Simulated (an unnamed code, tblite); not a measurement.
Removing an electron: AlH2(NCO) (CH2AlNO). Charge 0, multiplicity 1. Geometry: r2SCAN-D4/def2-TZVP. The unnamed code, gas phase; energy differences of separate SCF runs; the oxidised species was run as a doublet alone.

```xyz
6

Al    1.121   -0.513   -0.093
H     2.206   -0.085    0.964
H     1.358   -1.544   -1.260
N    -0.485    0.216    0.041
C    -1.571    0.718    0.131
O    -2.630    1.208    0.218
```

The xTB rows come from tblite. Correlated methods freeze 8 core orbitals. In CCSD on the charge 1 doublet the largest single amplitude is 0.25, so its Hartree–Fock determinant may place the open shell otherwise than the density functionals do.

Q: Estimate orbital energies and vertical ionisation energies at: GFN1-xTB; GFN2-xTB; PBE-D4/def2-TZVP; r2SCAN-D4/def2-TZVP; PBE0-D4/def2-TZVP; CCSD/def2-TZVPP; CCSD(T)/def2-TZVPP.

A: 
```tsv
level	−HOMO (eV)	vertical IE (eV)	−LUMO (eV)	HOMO–LUMO gap (eV)	remarks
GFN1-xTB	12.31	15.56	6.59	5.72	–
GFN2-xTB	11.56	14.95	6.71	4.85	–
PBE-D4/def2-TZVP	7.03	10.08	2.49	4.53	–
r2SCAN-D4/def2-TZVP	7.33	10.23	2.14	5.19	–
PBE0-D4/def2-TZVP	8.35	10.47	1.73	6.62	–
CCSD/def2-TZVPP	–	10.82	–	–	large T1 (0.052) (+1 doublet), spin-contaminated (⟨S²⟩ 0.92) (+1 doublet)
CCSD(T)/def2-TZVPP	–	10.87	–	–	large T1 (0.052) (+1 doublet), spin-contaminated (⟨S²⟩ 0.92) (+1 doublet)
```

Run but left out: HF/def2-TZVPP (charge +1 doublet: a determinant that CCSD turns far, T1 0.052); MP2/def2-TZVPP (charge +1 doublet: ⟨S²⟩ 0.92, where a pure state has 0.75).  Raw xTB energy differences between charge states are shifted by several eV; the methods need an empirical correction for them.

Time and hardware: 12 timed runs behind this (inputs of 6 atoms), on 1 to 2 threads of AMD EPYC 7R13, plus one NVIDIA H100 GPU for 2 of the runs. For example: CCSD(T)/def2-TZVPP single point in the unnamed code (2 runs), 8 to 10 s each on one NVIDIA H100 GPU, with 2 threads. The hosts and some GPUs were shared, so the times are rough. The unnamed code was a development build.
